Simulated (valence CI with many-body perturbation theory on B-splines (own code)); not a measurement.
# E1 line list for Ts86+

Level of theory: configuration interaction combined with many-body perturbation theory (CI+MBPT): three valence electrons over a frozen Dirac-Fock core [Ar] 3d10, radial functions for each j: 11 s, 11 p, 10 d, 8 f, 5 g, 2 h, with the one-electron correlation potential Σ1 (screened to all orders), the two-electron term Σ2, the three-electron term Σ3, Breit, model QED; selected single and double excitations, second order for the rest, scaled by the run's own slope (own B-spline code, finite nucleus).

No measured spectrum was set against this ion. As an estimate, large intervals hold to a few tenths of a per cent, small ones and those within an open d or f shell to about a per cent. The list stops below the first excitations out of the core. The start configuration was taken from a lighter ion of the sequence.

Lines 51 to 100 of 523 in falling wavelength, among levels below 254.23 Ry, chosen from the strongest by gf and those to the six lowest levels. Wavelengths and rates use the calculated energies. Electric multipoles are in the length gauge, E1 and E2 with the static RPA response of the core. Weak lines are less certain than strong ones. Lines between different terms over intervals too small for the method are left out, as are lines whose strength nearly cancels. The highest levels of a list are the least certain.

Levels are named by their leading jj configuration (3d3/2^4 stands for four electrons in 3d with j = 3/2), which in mixed levels can hold well under half, so a name can repeat and another be missing. Letters in brackets count levels of one name in rising energy.

```
λ vac (nm)                          Upper                       Lower   A (s⁻¹)  log gf  Branch %
     5.692  (4p1/2 4p3/2 4d3/2) J=3/2 [a]  (4s 4p3/2 4d3/2) J=5/2 [a]  2.22e+10   -1.37       0.1
     5.689      (4p1/2 4p3/2 4d3/2) J=7/2      (4s 4p3/2 4d3/2) J=7/2  4.71e+10   -0.74       0.1
     5.689         (4s 4p1/2 4d3/2) J=1/2          (4s^2 4d3/2) J=3/2  7.36e+10   -1.15       0.1
     5.688         (4s 4p1/2 4f7/2) J=5/2          (4s^2 4f7/2) J=7/2  7.41e+10   -0.67       6.6
     5.673  (4p1/2 4p3/2 4d3/2) J=3/2 [a]  (4s 4p3/2 4d3/2) J=1/2 [a]  1.39e+10   -1.57       0.0
     5.655     (4s 4p1/2 4d5/2) J=5/2 [b]          (4s^2 4d5/2) J=5/2  5.94e+10   -0.77       2.0
     5.655  (4p1/2 4p3/2 4d3/2) J=3/2 [a]  (4s 4p3/2 4d3/2) J=3/2 [a]  4.25e+10   -1.09       0.1
     5.653  (4p1/2 4p3/2 4d3/2) J=1/2 [a]  (4s 4p3/2 4d3/2) J=1/2 [a]  6.08e+10   -1.23       0.1
     5.635  (4p1/2 4p3/2 4d3/2) J=1/2 [a]  (4s 4p3/2 4d3/2) J=3/2 [a]  1.71e+10   -1.79       0.0
     5.624  (4p1/2 4p3/2 4d3/2) J=3/2 [b]  (4s 4p3/2 4d3/2) J=3/2 [b]  3.31e+10   -1.20       0.0
     5.610          (4p1/2^2 4p3/2) J=3/2  (4s 4p1/2 4p3/2) J=3/2 [b]  5.88e+10   -0.96       0.2
     5.604             (4s 4p1/2^2) J=1/2          (4s^2 4p1/2) J=1/2  1.22e+11   -0.94     100.0
     5.591          (4p1/2 4p3/2^2) J=1/2          (4s 4p3/2^2) J=3/2  4.72e+08   -3.35       0.0
     5.591         (4s 4p1/2 4d5/2) J=3/2          (4s^2 4d5/2) J=5/2  7.56e+10   -0.85       1.7
     5.587  (4p1/2 4p3/2 4d3/2) J=5/2 [b]  (4s 4p3/2 4d3/2) J=3/2 [b]  1.29e+09   -2.44       0.0
     5.556     (4s 4p1/2 4d3/2) J=3/2 [b]          (4s^2 4d3/2) J=3/2  5.33e+10   -1.01       0.1
     5.551          (4p1/2^2 4d5/2) J=5/2      (4s 4p1/2 4d5/2) J=3/2  5.80e+10   -0.79       2.0
     5.539  (4p1/2 4p3/2 4d3/2) J=1/2 [b]  (4s 4p3/2 4d3/2) J=3/2 [b]  3.27e+10   -1.52       0.0
     5.514          (4p1/2^2 4f5/2) J=5/2      (4s 4p1/2 4f5/2) J=3/2  7.20e+10   -0.71       3.0
     5.500          (4p1/2^2 4f5/2) J=5/2  (4s 4p1/2 4f5/2) J=5/2 [b]  8.37e+10   -0.64       3.5
     5.496      (4p1/2 4p3/2 4d3/2) J=7/2  (4s 4p3/2 4d3/2) J=5/2 [a]  1.85e+10   -1.17       0.0
     5.489          (4p1/2^2 4d5/2) J=5/2  (4s 4p1/2 4d5/2) J=5/2 [b]  7.47e+10   -0.69       2.6
     5.475          (4p1/2 4p3/2^2) J=1/2          (4s 4p3/2^2) J=1/2  1.18e+11   -0.97       0.2
     5.449          (4p1/2^2 4f7/2) J=7/2      (4s 4p1/2 4f7/2) J=5/2  1.03e+11   -0.44       9.7
     5.388     (4s 4p1/2 4p3/2) J=3/2 [b]          (4s^2 4p3/2) J=3/2  7.92e+10   -0.86       0.2
     5.380          (4p1/2^2 4f7/2) J=7/2  (4s 4p1/2 4f7/2) J=7/2 [b]  9.97e+10   -0.46       9.4
     5.315         (4s 4p1/2 4p3/2) J=1/2          (4s^2 4p3/2) J=3/2  8.45e+10   -1.15       0.1
     5.282          (4p1/2^2 4f5/2) J=5/2      (4s 4p1/2 4f5/2) J=7/2  1.56e+11   -0.41       6.5
     5.272          (4p1/2^2 4f7/2) J=7/2      (4s 4p1/2 4f7/2) J=9/2  1.48e+11   -0.31      14.0
     5.263          (4p1/2^2 4d3/2) J=3/2      (4s 4p1/2 4d3/2) J=5/2  1.66e+11   -0.56      35.0
     5.245          (4p1/2^2 4d5/2) J=5/2      (4s 4p1/2 4d5/2) J=7/2  1.51e+11   -0.43       5.2
     5.182          (4p1/2 4p3/2^2) J=3/2          (4s 4p3/2^2) J=5/2  1.27e+11   -0.69       0.2
     5.140          (4p1/2^2 4p3/2) J=3/2      (4s 4p1/2 4p3/2) J=5/2  1.74e+11   -0.56       0.7
     5.124          (4p1/2 4p3/2^2) J=5/2          (4s 4p3/2^2) J=5/2  8.29e+10   -0.71       0.1
     5.077  (4p1/2 4p3/2 4d3/2) J=5/2 [b]      (4s 4p3/2 4d3/2) J=7/2  1.27e+11   -0.53       0.1
     4.956          (4p1/2^2 4f5/2) J=5/2  (4s 4p1/2 4f5/2) J=5/2 [a]  2.18e+10   -1.32       0.9
     4.951  (4p1/2 4p3/2 4d3/2) J=3/2 [b]  (4s 4p3/2 4d3/2) J=5/2 [a]  8.21e+10   -0.92       0.1
     4.947          (4p1/2^2 4f7/2) J=7/2  (4s 4p1/2 4f7/2) J=7/2 [a]  1.04e+10   -1.52       1.0
     4.941          (4p1/2^2 4d5/2) J=5/2  (4s 4p1/2 4d5/2) J=5/2 [a]  1.93e+10   -1.37       0.7
     4.938  (4p1/2 4p3/2 4d3/2) J=3/2 [b]  (4s 4p3/2 4d3/2) J=1/2 [a]  1.80e+10   -1.58       0.0
     4.923  (4p1/2 4p3/2 4d3/2) J=3/2 [b]  (4s 4p3/2 4d3/2) J=3/2 [a]  4.67e+09   -2.17       0.0
     4.901          (4p1/2^2 4d3/2) J=3/2  (4s 4p1/2 4d3/2) J=3/2 [a]  5.25e+10   -1.12      11.1
     4.895  (4p1/2 4p3/2 4d3/2) J=5/2 [b]  (4s 4p3/2 4d3/2) J=3/2 [a]  4.80e+09   -1.99       0.0
     4.872  (4p1/2 4p3/2 4d3/2) J=1/2 [b]  (4s 4p3/2 4d3/2) J=1/2 [a]  2.13e+10   -1.82       0.0
     4.858  (4p1/2 4p3/2 4d3/2) J=1/2 [b]  (4s 4p3/2 4d3/2) J=3/2 [a]  6.92e+10   -1.31       0.1
     4.796          (4p1/2^2 4p3/2) J=3/2  (4s 4p1/2 4p3/2) J=3/2 [a]  4.39e+10   -1.22       0.2
     4.562     (4s 4p1/2 4d3/2) J=3/2 [a]      (4s 4p1/2 4p3/2) J=1/2  1.19e+09   -2.83       0.0
     4.510     (4s 4p1/2 4d3/2) J=3/2 [a]  (4s 4p1/2 4p3/2) J=3/2 [b]  5.97e+10   -1.14       2.5
     4.392  (4p1/2 4p3/2 4d3/2) J=3/2 [a]       (4p1/2 4p3/2^2) J=1/2  2.83e+10   -1.48       0.1
     4.380  (4p1/2 4p3/2 4d3/2) J=1/2 [a]       (4p1/2 4p3/2^2) J=1/2  2.73e+10   -1.80       0.1
```

Task: How does gf follow from A for the line at 5.635 nm?

Result: gf = 1.4992 × (2J+1)_upper × A / σ², with σ = 1774777 cm⁻¹ and 2J+1 = 2: gf = 0.0162.

Timing: the calculation behind this took 67 s of wall time on one thread of Arm Neoverse V1. The host was shared with other jobs, which can slow a run.
